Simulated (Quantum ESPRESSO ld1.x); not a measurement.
Results of a calculation; reference values are marked as such.
Q: The mean radii <r> (bohr) of the occupied orbitals of an atom or ion are listed with their occupations. Level of theory: non-relativistic Kohn-Sham, LDA (Slater exchange, VWN5 correlation), spin-unpolarised, spherical densities, point nucleus (ld1.x of Quantum ESPRESSO 7.5).

| orbital | occ. | <r> |
|---|---|---|
| 1s | 2 | 0.01739 |
| 2s | 2 | 0.07268 |
| 2p | 6 | 0.06130 |
| 3s | 2 | 0.1763 |
| 3p | 6 | 0.1667 |
| 3d | 8 | 0.1440 |

Name the element and its charge.

A: Z = 87, francium, charge +61: Fr61+ in [Ar] 3d8. The 1s radius gives Z: for a bare nucleus <r> = 1.5/Z, 0.01724 bohr for Z = 87, and screening makes it slightly larger (0.01739 here). The occupations add up to 26, and the charge is Z minus that.

The calculation behind this took 1.5 s (wall time) on one thread (processor not recorded).
